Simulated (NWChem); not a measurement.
GaH3OF2; SMILES of its parts O.[F][GaH][F]

```xyz
7

Ga    -0.2901     0.0004    -0.3370
H     -0.7770     0.0012    -1.8108
F     -0.3092    -1.4607     0.6788
F     -0.3044     1.4616     0.6788
O      1.8216    -0.0031    -0.0976
H      1.8612    -0.7824     0.4927
H      1.8638     0.7760     0.4927
```
Atoms are numbered in this order, from 1.

All runs: NWChem. Pople sets run with spherical d functions. Geometry: optimised at B3LYP/6-31G* (spherical d). Vzz is the largest principal value of the second derivative of the potential at the nucleus (NWChem prints the opposite sign); η is the asymmetry. Non-relativistic.

For level B3LYP/6-31G*:

```
Quantity         Value
--------------  ------
Vzz Ga1 (a.u.)   1.537
η Ga1             0.66
Vzz O5 (a.u.)   -1.367
```

What are these values for level Hartree-Fock/def2-TZVP?

Vzz Ga1 (a.u.): 2.276
η Ga1: 0.78
Vzz O5 (a.u.): -1.471
